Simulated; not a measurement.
The same redistribution along the group Sc, Y.

Computed with an electronic-structure code on PBE0-D4/def2-TZVP structures; ΔE is electronic, products minus reactants. CCSD(T)/CBS adds triple-zeta CCSD(T) − MP2 to the extrapolated MP2 energy (def2 sets, frozen cores). DFT in def2-TZVPP. B3LYP here is the variant with VWN-RPA as its local correlation; programs differ in this. Elements past krypton have def2 core potentials. For Sc, Y outer-core shells are correlated without core-valence functions, which leaves a few kJ/mol of doubt a bond. Scalar relativity is left out up to krypton. Each species was taken in one conformer, which may not be the lowest.

```tsv
reaction	CCSD/CBS(def2) (kcal/mol)	ωB97X-V (kcal/mol)	B3LYP-D4 (kcal/mol)	CCSD(T)/CBS(def2) (kcal/mol)
`[CH3][Sc]([CH3])[OH]` + `OCN[SiH2]O` → `[CH3][Sc]([OH])[OH]` + `C[SiH2]NCO`	-21.2	-22.4	-22.7	-21.5
`[CH3][Y]([CH3])[OH]` + `OCN[SiH2]O` → `[CH3][Y]([OH])[OH]` + `C[SiH2]NCO`	-23.0	-23.6	-22.9	-22.9
```

Largest T1 diagnostic: 0.015, for `[CH3][Sc]([OH])[OH]`.

Wall-clock times of runs on species here (9 to 14 atoms): PBE0-D4/def2-TZVPP single point (6 runs), 2.2 to 2.6 s each; CCSD(T)/def2-TZVPP single point (6 runs), 2 to 2.8 min each. They ran on 4 threads of various Arm Neoverse and Intel Xeon processors. The hosts were shared with other jobs. The program was a development build.
